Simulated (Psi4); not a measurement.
Here is a job for Psi4.
```
memory 2 GB

molecule {
0 2
C     0.00175930   -0.00079138    0.33446282
C     0.00804284   -0.00361788    1.52903105
C    -0.00590540    0.00265640   -1.12268107
H     0.03996787    1.03022063   -1.47944750
H     0.85747672   -0.55120368   -1.48748952
H    -0.92082503   -0.46849982   -1.47793980
}

set {
  basis 6-31g**
  reference uhf
  freeze_core true
  mp2_type conv
  scf_type pk
  puream true
  d_convergence 1e-8
}

energy('mp2')
print_variables()
```

Q: What does this run give for the number of basis functions, total energy, MP2 correlation energy, SCF-reference <S^2>, nuclear repulsion energy?

A: 
```json
{
  "number_of_basis_functions": "57",
  "total_energy": "-115.539860 Ha",
  "MP2 correlation energy": "-0.3405 Eh",
  "SCF-reference <S^2>": "1.067",
  "nuclear_repulsion_energy": "53.4043 Eh"
}
```

These values belong to the state on which the SCF converged, which isn't shown to be the lowest. Its <S^2> is well above that of a pure doublet: the UHF reference is strongly spin-contaminated, which makes the MP2 energy built on it unreliable.
